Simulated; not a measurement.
All-electron atom: Ce3+ in [Xe] 4f1. Method: scalar-relativistic Kohn-Sham, r2SCAN, spin-polarised, spherical densities, finite nucleus; open shells are filled with parallel spins first (spin-orbit coupling, left out, can overturn this in heavy ions); meta-GGA in the generalised Kohn-Sham scheme; Fermi nuclear charge, rms radius 4.8771 fm; computed with a radial shooting solver on a logarithmic mesh with Libxc functionals.

Local quantities along the radius. ELF = 1/(1 + alpha^2) is the electron localisation function; alpha = (tau - tau_W)/tau_unif compares the Pauli kinetic energy density with that of the uniform gas (summed over spins). tau is taken from the large components.

r (bohr)	ELF	alpha
0.001145	0.999	0.02397
0.001312	0.999	0.02419
0.001503	0.999	0.02457
0.001736	0.999	0.02516
0.001989	0.999	0.02593
0.002297	0.999	0.02702
0.002632	0.999	0.02837
0.003015	0.999	0.03008
0.003482	0.999	0.03241
0.003989	0.999	0.03522
0.00457	0.998	0.03882
0.005278	0.998	0.04379
0.006047	0.998	0.04995
0.006928	0.997	0.05812
0.008001	0.995	0.06988
0.009167	0.993	0.08529
0.01059	0.988	0.1085
0.01213	0.981	0.1403
0.0139	0.966	0.1872
0.01605	0.935	0.2626
0.01839	0.879	0.3716
0.02106	0.778	0.5345
0.02433	0.621	0.7812
0.02787	0.466	1.071
0.03193	0.358	1.339
0.03688	0.322	1.450
0.04225	0.363	1.325
0.04879	0.474	1.053
0.0559	0.604	0.8097
0.06405	0.703	0.6499
0.07397	0.748	0.5812
0.08474	0.726	0.6139
0.09709	0.632	0.7623
0.1121	0.469	1.063
0.1285	0.349	1.365
0.1484	0.346	1.376
0.17	0.465	1.073
0.1947	0.628	0.7692
0.2249	0.738	0.5954
0.2577	0.754	0.5706
0.2952	0.660	0.7174
0.3409	0.395	1.238
0.3906	0.206	1.964
0.4475	0.253	1.720
0.5168	0.537	0.9282
0.5921	0.729	0.6104
0.6838	0.755	0.5692
0.7834	0.665	0.7092
0.8975	0.472	1.058
1.036	0.290	1.563
1.188	0.292	1.556
1.361	0.479	1.042
1.571	0.704	0.6482
1.8	0.790	0.5155
2.062	0.779	0.5333
2.382	0.670	0.7011
2.729	0.455	1.093
3.151	0.183	2.116
3.611	0.042	4.751
4.137	0.006	12.97
4.777	0.000	48.29
5.473	0.000	220.1

On this mesh the ELF has minima near r = 0.037, 0.15, 0.39, 1.0 bohr, which separate the shells, and maxima near 0.074 (0.75), 0.26 (0.75), 0.68 (0.76), 1.8 (0.79).

Run time: the calculation behind this took 0.19 s of wall time on one thread of AMD EPYC 7R43. The host was shared, so the time is rough.
